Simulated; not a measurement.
Spin states of [HgCl]+ ([Cl][Hg+]). Each multiplicity (1, 3) was relaxed separately, from its own r2SCANh/def2-TZVP with def2 ECPs geometry; that of the singlet:

```xyz
2

Hg    -0.6335    -0.6667    -0.6350
Cl     0.6335     0.6667     0.6350
```

Charge 1. Energies are electronic, without zero-point terms. Only these multiplicities were tried. The multiplicity alone is fixed; the spatial state is the one that the search reached.

Results with frozen-core CCSD(T)/def2-TZVP with def2 ECPs (restricted for the singlet, unrestricted otherwise):

```
state    ΔE (kcal/mol)  <S²> of the reference  point group     bonding  Hessian
-------  -------------  ---------------------  -----------  ----------  -------
singlet            0.0                   0.00          C∞v  same bonds  minimum
triplet           28.9                   2.01          C∞v  same bonds  minimum
```

- singlet: Bond lengths (Å): Hg1–Cl2 2.252.
- triplet: Bonds (Å): Hg1–Cl2 2.734.

Frozen orbitals beyond the core potentials: 5. Spin–orbit coupling is left out, which matters for heavy atoms.
